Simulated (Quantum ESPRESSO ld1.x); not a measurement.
Problem. Coherent X-ray form factor from a spherical all-electron density. Calculated with ld1.x of Quantum ESPRESSO 7.5: Dirac Kohn-Sham, PBEsol, spin-unpolarised, spherical densities, point nucleus.

sin(theta)/lambda (1/angstrom)  f0 (electrons)
0.05                                    86.882
0.1                                     83.883
0.15                                    79.789
0.2                                     75.344
0.25                                    71.019
0.3                                     67.024
0.4                                     60.105
0.5                                     54.263
0.6                                     49.159
0.8                                     40.775
1                                       34.415
1.25                                    28.284
1.5                                     23.463
2                                       17.168

The species is in the configuration that NIST lists as its ground one. Which atom or ion scatters so?

Solution. The thorium ion Th2+, [Rn] 5f1 6d1. Extrapolating in s^2 from the first two rows gives f0(0) = 87.9, near the electron count 88; among species with that count, the fall with angle is slower the higher Z, and the table is that of Z = 90; from so few rows the species is fixed only to a neighbour or two.

Run time: the calculation behind this took 0.96 s of wall time on one thread (processor not recorded).
